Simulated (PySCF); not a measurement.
C3H7O (SMILES C[CH]OC), doublet, at a GFN2-xTB geometry. MP2 freezes only three of the four 1s core orbitals, so one carbon core is correlated too.

Input for PySCF:
```python
from pyscf import gto, scf, mp

mol = gto.M(
    atom='''
O     0.07101639   -0.66456001    0.19109071
C    -0.06692834    0.67303357   -0.09082657
C     1.35818535   -1.19034893    0.02589577
C    -1.44549983    1.21108447   -0.04695723
H     0.68863969    1.12953665   -0.71319426
H     1.29299347   -2.25508650    0.24458366
H     1.71840718   -1.04941663   -1.00022698
H     2.07110162   -0.72074430    0.71400912
H    -1.97038421    1.09659057   -1.00448575
H    -2.01653063    0.67958044    0.71033681
H    -1.42690127    2.27340509    0.19157975
''',
    basis='def2-svp',
    spin=1,
    verbose=4,
)

mf = scf.UHF(mol)
mf.kernel()

pt = mp.MP2(mf, frozen=3)
pt.kernel()
print('E(MP2) = %.10f' % pt.e_tot)
mf.analyze()
```

Q: Give the SCF-reference <S^2> at the level MP2/def2-SVP (PySCF).

A: 0.761

Q: Predict the SCF-reference dipole moment from MP2/def2-SVP.

A: 1.35 D

Q: Predict the MP2 correlation energy from MP2/def2-SVP.

A: -0.5906 Eh

Q: What is the computed number of basis functions (MP2/def2-SVP)?

A: 91

Q: What is the computed total energy (MP2/def2-SVP)?

A: -192.928868 Ha

These values belong to the state on which the SCF converged, which isn't shown to be the lowest.
